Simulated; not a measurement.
Basis sets compared for the cluster Ge5H7⁺ (the lowest singlet isomer of a short search). Charge 1, multiplicity 1. Geometry r2SCAN-D4/def2-SVP. The program on 4 threads of Intel Xeon Platinum 8259CL on a shared host; times are rough, and most runs start from earlier orbitals.

Cartesian coordinates in Å:
```
Ge 0.0387 1.8353 -0.6380
Ge 0.4181 -0.5285 0.9737
Ge -1.7283 0.6743 0.5129
Ge 1.5097 0.0177 -1.2095
Ge -0.2619 -2.8853 0.6846
H 1.1677 0.0670 2.1686
H -2.3957 1.3722 1.6947
H -0.8951 -2.4825 -0.7178
H 0.7703 2.7184 0.4039
H 1.0112 -0.9059 -2.3163
H 3.0132 0.2794 -1.1856
H -2.6479 -0.1620 -0.3713
```

The restricted singlet is unstable towards broken spin symmetry in Hartree–Fock (as tested in another run); at PBE-D4/def2-SVP, PBE-D4/def2-TZVP, PBE0-D4/def2-SVP, PBE0-D4/def2-TZVP this wasn't settled. The structure comes from a short search, and lower isomers may exist.

```json
{"level": "PBE-D4/def2-SVP", "functions": "195", "energy (Eh)": "-10386.1050", "HOMO (eV)": "-10.17", "LUMO (eV)": "-8.07", "wall time": "2.9 s"}
{"level": "PBE0-D4/def2-SVP", "functions": "195", "energy (Eh)": "-10386.3726", "HOMO (eV)": "-10.96", "LUMO (eV)": "-7.30", "wall time": "6.5 s"}
```

Q: Estimate the rows for PBE-D4/def2-TZVP, PBE0-D4/def2-TZVP (with forces).

A: 
| level | functions | energy (Eh) | HOMO (eV) | LUMO (eV) | wall time |
| --- | --- | --- | --- | --- | --- |
| PBE-D4/def2-TZVP | 282 | -10387.4180 | -10.16 | -8.05 | 4.5 s |
| PBE0-D4/def2-TZVP (with forces) | 282 | -10387.6815 | -10.93 | -7.26 | 23 s |
